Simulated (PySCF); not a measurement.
# Electric field gradients and quadrupole coupling constants

C7H4N2S.
Cartesian coordinates in Å at the GFN2-xTB level; atoms count from 1:
```xyz
14
C7H4N2S angstrom
N      2.2739    2.7452    0.9542
C      1.8863    1.7415    0.5550
C      1.3688    0.5282    0.0780
C      2.1200   -0.4893   -0.4547
S      1.2001   -1.8597   -0.9561
C     -0.2637   -1.0860   -0.4511
C     -1.6520   -1.3081   -0.3936
C     -2.1868   -0.1764    0.1656
N     -1.1974    0.7223    0.4513
C     -0.0102    0.1800    0.0788
H      3.1851   -0.4995   -0.5783
H     -2.1840   -2.1784   -0.7178
H     -3.2122    0.0499    0.3809
H     -1.3286    1.6298    0.8657
```

Field gradients from the PBE0/pcSseg-1 density (PySCF, non-relativistic), principal values in atomic units, ordered |Vxx| ≤ |Vyy| ≤ |Vzz|:

| atom | Vxx | Vyy | Vzz |
| --- | --- | --- | --- |
| N1 | 0.3770 | 0.5760 | -0.9530 |
| S5 | -0.2279 | -1.7700 | 1.9979 |
| N9 | 0.3399 | 0.4061 | -0.7461 |

Find the asymmetry η = (Vxx − Vyy)/Vzz and the couplings χ = eQV/h (234.96 MHz × Q in barn × V in au), with Q(14N) = 0.02044 b, Q(33S) = −0.0678 b.

| atom | environment | nucleus | η | χzz (MHz) | χxx (MHz) | χyy (MHz) |
| --- | --- | --- | --- | --- | --- | --- |
| N1 | nitrile nitrogen | 14N | 0.21 | -4.577 | 1.810 | 2.767 |
| S5 | thiophene-type sulfur | 33S | 0.77 | -31.83 | 3.63 | 28.20 |
| N9 | pyrrole-type nitrogen | 14N | 0.09 | -3.583 | 1.633 | 1.951 |

The tensor is traceless: Vxx + Vyy + Vzz = 0.

What is Vzz at N1 in SI units (1 au = 9.71736 × 10²¹ V/m²)?

-0.9530 au = -9.261 × 10²¹ V/m².

And the gradient at the other heavy atoms, for which no coupling is worked out here?

```csv
atom,environment,Vzz (au),η
C2,nitrile carbon,-0.375,0.01
C3,substituted aromatic carbon,-0.106,0.52
C4,aromatic CH next to a ring sulfur,-0.234,0.14
C6,ring-fusion aromatic carbon,-0.197,0.77
C7,aromatic CH carbon,0.118,0.91
C8,aromatic CH next to a ring nitrogen,-0.246,0.39
C10,ring-fusion aromatic carbon,-0.163,0.63
```

Were the hydrogens deuterons (Q(2H) = 0.00286 b), χzz would run from 229 kHz (H11) to 274 kHz (H14).

Geometry: GFN2-xTB; no solvent, vibrations or thermal averaging. GFN2-xTB bond lengths can be off by several hundredths of an ångström, more for odd bonds, and the gradients follow them. With a basis this small, the couplings can be 20 % off.

Cost: the PBE0/pcSseg-1 NMR shielding run behind this (14 atoms in its input) took 32 s of wall time on one thread of Arm Neoverse V1, with a peak memory of 0.85 GiB. The host was shared with other jobs, which can slow a run.
